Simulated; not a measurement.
Series: M@E16 Frank-Kasper cages with 68 valence electrons. All species are isolated molecules in the gas phase. Each species was relaxed from one start; no search for lower structures was made at this level. Multiplicities of some members were assumed. In the def2 sets, heavy atoms carry core potentials.

The HOMO from two functionals at the same geometries (PBE-D3(BJ)/def2-SVP), both: PBE-D3(BJ)/def2-SVPD and B3LYP-D3(BJ)/def2-SVPD. B3LYP has the VWN-RPA correlation part, as in Gaussian.

```csv
species,B3LYP-D3(BJ)/def2-SVPD (eV)
Ti@Si16 (Ti@Si16),-6.42
Zr@Si16 (Zr@Si16),-6.53
Hf@Si16,-6.49
Sc@Si16- (Sc@Si16-),-2.93
Nb@Si16+ (Nb@Si16+),-10.04
Ta@Si16+ (Ta@Si16+),-10.03
Hf@Ge16 (Hf@Ge16),-6.14
Sc@Ge16-,-2.68
```

Q: What does PBE-D3(BJ)/def2-SVPD give for each?

A: 
- Ti@Si16 (Ti@Si16): -5.86
- Zr@Si16 (Zr@Si16): -6.00
- Hf@Si16: -5.96
- Sc@Si16- (Sc@Si16-): -2.39
- Nb@Si16+ (Nb@Si16+): -9.57
- Ta@Si16+ (Ta@Si16+): -9.55
- Hf@Ge16 (Hf@Ge16): -5.61
- Sc@Ge16-: -2.14
Over these rows, drawn at random from the members with no instability flagged (it was tested for open shells, ions and some series alone), PBE minus B3LYP-D3(BJ): mean +0.52 eV, from +0.47 eV to +0.56 eV.
